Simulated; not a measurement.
Consider the redistribution: `CN[SiH2]F` + `C=N[SiH](F)CCl` → `CN[SiH2]CCl` + `C=N[SiH](F)F`.

Gas-phase electronic energies from the program, PBE0-D4/def2-TZVP geometries. CBS: MP2 limit from def2 TZ/QZ plus the TZ coupled-cluster correction, frozen cores. DFT in def2-TZVPP. B3LYP here is the variant with VWN-RPA as its local correlation; programs differ in this. One conformer a species, not always the lowest.

`CN[SiH2]F`:

Z-matrix (Å, degrees):
```
C
N 1 1.449
H 1 1.096 2 112.9
H 1 1.094 2 111.2 3 122.0
H 1 1.092 2 109.4 3 -119.7
Si 2 1.693 1 125.5 3 98.3
H 2 1.007 1 113.9 3 -65.7
F 6 1.606 2 114.8 1 -76.1
H 6 1.481 2 108.5 1 41.1
H 6 1.480 2 108.0 1 165.7
```

`C=N[SiH](F)CCl`:

Cartesian coordinates in Å:
```
C -2.059 -0.747 -0.583
N -1.313 -0.049 0.151
Si 0.196 0.675 -0.244
F 0.657 0.345 -1.741
C 1.465 -0.030 0.932
Cl 3.033 0.783 0.675
H -1.836 -0.991 -1.632
H -2.997 -1.154 -0.190
H 0.073 2.139 -0.112
H 1.170 0.128 1.969
H 1.612 -1.099 0.774
```

`CN[SiH2]CCl`:

```xyz
13

C     0.218   -1.867   -0.360
N     0.549   -0.871    0.636
Si    0.713    0.792    0.282
C    -0.880    1.651   -0.260
Cl   -2.120    1.463    1.014
H     0.624   -2.845   -0.086
H     0.670   -1.591   -1.317
H    -0.862   -1.981   -0.524
H     0.248   -1.116    1.566
H     1.201    1.477    1.504
H     1.663    0.945   -0.857
H    -1.291    1.223   -1.176
H    -0.734    2.721   -0.422
```

`C=N[SiH](F)F`:

```xyz
8

C     0.747    0.189   -1.323
N    -0.187   -0.395   -0.716
Si   -0.606   -0.247    0.936
F     0.298    0.809    1.710
F    -2.093    0.284    1.016
H     0.916   -0.005   -2.388
H     1.434    0.908   -0.854
H    -0.508   -1.543    1.619
```

| level | ΔE (kcal/mol) | difference from CCSD(T)/CBS |
| --- | --- | --- |
| r2SCAN-D4 | 0.3 | 0.1 |
| PBE0-D4 | 0.4 | 0.2 |
| B3LYP-D4 | 0.6 | 0.4 |
| ωB97X-V | 0.6 | 0.4 |
| ωB97M-V | 0.5 | 0.3 |
| B2PLYP | 0.8 | 0.6 |
| PBE | 1.2 | 1.0 |
| B3LYP | 1.2 | 1.0 |
| HF/def2-TZVPP | 0.1 | -0.1 |
| SCS-MP2/def2-TZVPP | 0.3 | 0.1 |
| HF/def2-QZVPP | 0.0 | -0.2 |
| MP2/def2-QZVPP | 0.2 | 0.0 |
| SCS-MP2/def2-QZVPP | 0.3 | 0.1 |
| HF/CBS(def2) | 0.0 | -0.2 |
| MP2/CBS(def2) | 0.3 | 0.1 |
| CCSD/CBS(def2) | 0.2 | 0.0 |
| CCSD(T)/CBS | 0.2 | 0 |

Largest T1 diagnostic among the species: 0.013.

CCSD(T)/CBS has its own doubt, a few kJ/mol and more with outer-core shells, so smaller differences from it don't rank the levels.

Wall times of runs on species here (8 to 13 atoms): PBE0-D4/def2-TZVPP single point (4 runs), 3.2 to 4 s each on 2 to 4 threads; B3LYP-D4/def2-TZVPP single point (4 runs), 5.5 to 7 s each on 2 to 4 threads; B97M-V/def2-TZVPP single point (2 runs), 9 to 12 s each on 2 threads; wB97M-V/def2-TZVPP single point (4 runs), 13 to 15 s each on 2 to 4 threads; PBE0-D4/def2-TZVP relaxation (4 runs), 40 to 44 s each on 2 to 4 threads; CCSD(T)/def2-TZVPP single point (4 runs), 12 s to 4.7 min each on 2 to 4 threads, plus one NVIDIA H100 GPU for one of the runs. They ran on various AMD EPYC and Arm Neoverse processors. The hosts and some GPUs were shared with other jobs. The program was a development build.
